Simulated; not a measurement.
Compare A (`CCBN[SiH3]`) with its isomer B (`CNB[SiH2]C`).

Computed with an electronic-structure code on PBE0-D4/def2-TZVP structures; ΔE is electronic, products minus reactants. CBS: MP2 limit from def2 TZ/QZ plus the TZ coupled-cluster correction, frozen cores. Functionals use def2-TZVPP. B3LYP here is the variant with VWN-RPA as its local correlation; programs differ in this. One conformer a species, not always the lowest.

(1) Which isomer does CCSD(T)/CBS put lower? Give the gap. (Estimate.)

(2) Give E(B) − E(A) in kJ/mol with B3LYP-D4, B2PLYP, PBE-D4, CCSD(T)/def2-TZVPP, CCSD/def2-TZVPP, PBE0-D4, B3LYP. (An estimate is asked.)

Largest T1 diagnostic: 0.013.

## Answers

(1) Computed: A, by 81.0 kJ/mol.

(2) Computed: B3LYP-D4 76.8, B2PLYP 81.8, PBE-D4 61.1, CCSD(T)/def2-TZVPP 80.3, CCSD/def2-TZVPP 83.5, PBE0-D4 69.2, B3LYP 77.3. None reverses the order clearly.

From PBE to PBE0 (25 % exact exchange), in def2-TZVPP and without D4, E(B) − E(A) moves by +8.2 kJ/mol. In def2-TZVPP, CCSD(T) changes the Hartree–Fock value by −19.2 kJ/mol (the triples alone add −3.1 kJ/mol) and MP2 changes it by −11.9 kJ/mol.

Wall-clock times of runs on species here (15 atoms): PBE-D4/def2-TZVPP single point (2 runs), 2.5 to 2.6 s each; CCSD(T)/def2-TZVPP single point (2 runs), 6.5 to 6.9 min each. They ran on 4 threads of Intel Xeon Platinum 8581C or Intel Xeon at 2.6 GHz. The hosts were shared with other jobs. The program was a development build.
